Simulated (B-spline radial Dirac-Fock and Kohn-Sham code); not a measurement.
# Levels of muonic ²²⁸Ra

Nucleus: ²²⁸Ra, Fermi distribution (skin thickness 2.3 fm), rms radius 5.737 fm (measured, Angeli and Marinova 2013).

Input of the calculation (task.json; shells as n, l, electrons):

```json
{"items": [{
  "Z": 88,
  "q": 0,
  "cfg": [[1, 0, 2], [2, 0, 2], [2, 1, 6], [3, 0, 2], [3, 1, 6], [3, 2, 10], [4, 0, 2], [4, 1, 6], [4, 2, 10], [4, 3, 14], [5, 0, 2], [5, 1, 6], [5, 2, 10], [6, 0, 2], [6, 1, 6], [7, 0, 2]],
  "A": 228,
  "rrms": 5.737,
  "do": "muonic",
  "nuclei": [[228, 228.031069, 5.737, "measured", "fermi"]]
}]}
```

Command: `python xray2_run.py task.json out`

Model: the Dirac equation of a negative muon with reduced mass in the field of a spherical finite nucleus, with the Uehling potential to all orders; nuclear polarisation, deformation, hyperfine structure, self-energy, higher-order vacuum polarisation, relativistic recoil and electron screening are left out. Program: a B-spline atomic structure program. For strongly deformed nuclei the low levels mix with nuclear rotations, which this model lacks.

```
level  binding (keV)  point nucleus, no QED (keV)  vacuum polarisation (keV)  ⟨r⟩ (fm)
1s1/2          11500                        24650                     71.355       8.1
2s1/2           4024                         6354                     21.664      23.3
2p1/2           5477                         6354                     36.856      14.6
2p3/2           5267                         5592                     34.110      15.3
3s1/2           1993                         2735                      8.614      47.3
3p1/2           2444                         2735                     12.461      35.9
3p3/2           2391                         2507                     11.896      36.8
3d3/2           2512                         2507                     12.745      28.9
3d5/2           2456                         2448                     11.873      29.9
```

Q: By how much does the finite nuclear size lower the 1s binding energy?

A: By 13230 keV, 53.65 % of the point-nucleus value (point value plus vacuum polarisation less the binding energy). The 1s orbit has ⟨r⟩ = 8.1 fm.
